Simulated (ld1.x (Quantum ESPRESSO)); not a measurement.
**Which change was made? (Cm, TM semilocal)**

* Element: curium (Cm)
* Generator: ld1.x (Quantum ESPRESSO) 7.5
* Type: norm-conserving Troullier–Martins (semilocal form)
* Functional: revPBE
* Relativity: scalar-relativistic
* Frozen core: [Xe] 4f14 5d10 6s2
* Valence charge: 16
* Reference configuration: 5f7 6p6 6d1 7s2 7p0
* Partial waves: 7s (bound): rc 3.20 bohr; 6d (bound): rc 4.00 bohr; 5f (bound): rc 1.20 bohr; 6p (bound): rc 1.65 bohr
* Local potential: the p channel
* Core correction: none

Cutoffs, loose and tight: the cutoffs (Ry, on a coarse ladder) from which the occupation-weighted sum of valence levels, in a spherical-Bessel basis at the reference potential, stays within 10 and 1 mRy of its value at 400 Ry. They do not see the model core or the augmentation charge, which bear on the density cutoff. Test errors are all-electron minus pseudo excitation energies from the reference, over the configurations 5f7 6p6 6d1 7s1 7p0; 5f7 6p6 6d1 7s0 7p0; 5f7 6p6 6d0 7s0 7p0; 5f7 6p6 6d1 7s1 7p1; 5f7 6p6 6d0 7s2 7p1; 5f6 6p6 6d1 7s2 7p0; 5f7 6p6 6d1 7s1.5 7p0; variants that change the core or the reference have their own tests. The largest error is taken over the tests solved by every variant that gives reliable tests at all, those not shown here included: 5f6 6p6 6d1 7s2 7p0; 5f7 6p6 6d0 7s0 7p0; 5f7 6p6 6d1 7s0 7p0; 5f7 6p6 6d1 7s1 7p0; 5f7 6p6 6d1 7s1.5 7p0.

The base gives: outcome: generated; cutoff, loose: 160 Ry; cutoff, tight: 180 Ry; bound ghosts: none; largest test error (meV): -90.

On the changes marked as counting shells twice: ld1.x takes every shell without a wave as core, so the model core holds the marked electrons as well and exchange and correlation see them twice. This cancels in the reference configuration, but the file is broken for other ones, and its errors say nothing about a proper core correction.

**Question.** After one change the result is: outcome: generated, misses its reference levels by 0.20 eV; cutoff, loose: 120 Ry; cutoff, tight: 140 Ry; bound ghosts: none; largest test error (meV): -2201. Which change was it?
A. core [Xe] 4f14 5d10, valence charge 18; reference 5f7 6s2 6p6 6d1 7s2 7p0; waves now 6p (bound): rc 1.75 bohr; 6d (bound): rc 3.65 bohr; 5f (bound): rc 1.55 bohr; 6s (bound): rc 1.65 bohr; local potential the s channel; core correction Bessel-smoothed model core inside 0.90 bohr (7s counted twice)
B. type ultrasoft, which also changes the form from semilocal to separable; waves now 7s (bound): rcut 2.80, rcutus 3.20 bohr; 7s channel at 4.5 Ry: rcut 2.80, rcutus 3.20 bohr; 6p (bound): rc 1.65 bohr; 7p (bound): rc 1.65 bohr; 6d (bound): rcut 3.50, rcutus 4.00 bohr; 6d channel at 2.75 Ry: rcut 3.50, rcutus 4.00 bohr; 5f (bound): rcut 1.05, rcutus 1.20 bohr; 5f channel at 0.15 Ry: rcut 1.05, rcutus 1.20 bohr; local potential all-electron potential smoothed inside 3.15 bohr (lloc = -1); augmentation PSQ, inside the norm-conserving radii
C. reference 5f7 6p6 6d1 7s1.75 7p0.25

**Answer.** A. The others give: type ultrasoft, which also changes the form from semilocal to separable; waves now 7s (bound): rcut 2.80, rcutus 3.20 bohr; 7s channel at 4.5 Ry: rcut 2.80, rcutus 3.20 bohr; 6p (bound): rc 1.65 bohr; 7p (bound): rc 1.65 bohr; 6d (bound): rcut 3.50, rcutus 4.00 bohr; 6d channel at 2.75 Ry: rcut 3.50, rcutus 4.00 bohr; 5f (bound): rcut 1.05, rcutus 1.20 bohr; 5f channel at 0.15 Ry: rcut 1.05, rcutus 1.20 bohr; local potential all-electron potential smoothed inside 3.15 bohr (lloc = -1); augmentation PSQ, inside the norm-conserving radii → outcome: failed: chargeps: negative rho | reference 5f7 6p6 6d1 7s1.75 7p0.25 → outcome: failed: run_pseudo: Errors in PS-KS equation. In the semilocal form every listed channel keeps its own potential, so the choice of the local channel does not act on these tests. It acts once the file is put into the separable form.

Cost: 4 timed runs behind this (2 unconverged or failed) lasted 0.69 to 3.8 s of wall time each, on one thread (processor not recorded).
